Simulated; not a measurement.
Values are calculated unless marked as measured or tabulated.
All-electron atom: Ce3+ in [Xe] 4f0.75 6s0.25 (fractional occupations, a model configuration).

Level of theory: Dirac Kohn-Sham, B86b exchange with PBE correlation, spin-unpolarised, spherical densities, point nucleus; open shells fill j = l - 1/2 first (a radial shooting solver on a logarithmic mesh with Libxc functionals).

Energy parts (hartree):
part                       energy
total                  -8864.6418
kinetic                 9511.6475
electron-nucleus      -21539.3515
Hartree                 3373.2345
exchange-correlation    -210.1722

Orbitals (lengths in bohr, moments of r in powers of bohr; r(90%) holds 90 % of the orbital's charge):
[
 {"orbital": "1s1/2", "occ.": "2", "eigenvalue (hartree)": "-1479.765", "r(90%)": "0.0443", "<r>": "0.02457"},
 {"orbital": "2s1/2", "occ.": "2", "eigenvalue (hartree)": "-237.6471", "r(90%)": "0.163", "<r>": "0.1047"},
 {"orbital": "2p1/2", "occ.": "2", "eigenvalue (hartree)": "-224.4114", "r(90%)": "0.145", "<r>": "0.08794"},
 {"orbital": "2p3/2", "occ.": "4", "eigenvalue (hartree)": "-207.9962", "r(90%)": "0.153", "<r>": "0.09415"},
 {"orbital": "3s1/2", "occ.": "2", "eigenvalue (hartree)": "-51.94630", "r(90%)": "0.409", "<r>": "0.2783"},
 {"orbital": "3p1/2", "occ.": "2", "eigenvalue (hartree)": "-46.34466", "r(90%)": "0.403", "<r>": "0.2680"},
 {"orbital": "3p3/2", "occ.": "4", "eigenvalue (hartree)": "-43.11880", "r(90%)": "0.420", "<r>": "0.2802"},
 {"orbital": "3d3/2", "occ.": "4", "eigenvalue (hartree)": "-33.33149", "r(90%)": "0.394", "<r>": "0.2513"},
 {"orbital": "3d5/2", "occ.": "6", "eigenvalue (hartree)": "-32.63894", "r(90%)": "0.399", "<r>": "0.2552"},
 {"orbital": "4s1/2", "occ.": "2", "eigenvalue (hartree)": "-11.28340", "r(90%)": "0.915", "<r>": "0.6368"},
 {"orbital": "4p1/2", "occ.": "2", "eigenvalue (hartree)": "-9.20197", "r(90%)": "0.953", "<r>": "0.6554"},
 {"orbital": "4p3/2", "occ.": "4", "eigenvalue (hartree)": "-8.50768", "r(90%)": "0.992", "<r>": "0.6825"},
 {"orbital": "4d3/2", "occ.": "4", "eigenvalue (hartree)": "-5.09057", "r(90%)": "1.11", "<r>": "0.7370"},
 {"orbital": "4d5/2", "occ.": "6", "eigenvalue (hartree)": "-4.96862", "r(90%)": "1.12", "<r>": "0.7465"},
 {"orbital": "4f5/2", "occ.": "0.75", "eigenvalue (hartree)": "-1.14364", "r(90%)": "1.75", "<r>": "1.031"},
 {"orbital": "4f7/2", "occ.": "0", "eigenvalue (hartree)": "-1.13063", "r(90%)": "1.76", "<r>": "1.040"},
 {"orbital": "5s1/2", "occ.": "2", "eigenvalue (hartree)": "-2.39653", "r(90%)": "2.13", "<r>": "1.494"},
 {"orbital": "5p1/2", "occ.": "2", "eigenvalue (hartree)": "-1.81322", "r(90%)": "2.39", "<r>": "1.653"},
 {"orbital": "5p3/2", "occ.": "4", "eigenvalue (hartree)": "-1.70470", "r(90%)": "2.49", "<r>": "1.723"},
 {"orbital": "5d3/2", "occ.": "0", "eigenvalue (hartree)": "-0.91121", "r(90%)": "3.40", "<r>": "2.290"},
 {"orbital": "5d5/2", "occ.": "0", "eigenvalue (hartree)": "-0.89902", "r(90%)": "3.44", "<r>": "2.318"},
 {"orbital": "6s1/2", "occ.": "0.25", "eigenvalue (hartree)": "-0.78317", "r(90%)": "4.75", "<r>": "3.367"},
 {"orbital": "6p1/2", "occ.": "0", "eigenvalue (hartree)": "-0.63008", "r(90%)": "5.42", "<r>": "3.836"},
 {"orbital": "6p3/2", "occ.": "0", "eigenvalue (hartree)": "-0.60873", "r(90%)": "5.58", "<r>": "3.958"}
]

The highest occupied level is 6s1/2 at -21.311 eV. The configuration is held as typed, so some empty levels lie below it. The density falls to 0.001 e/bohr^3 at r = 3.67 bohr.

Cost: the calculation behind this took 0.19 s on one thread (processor not recorded).
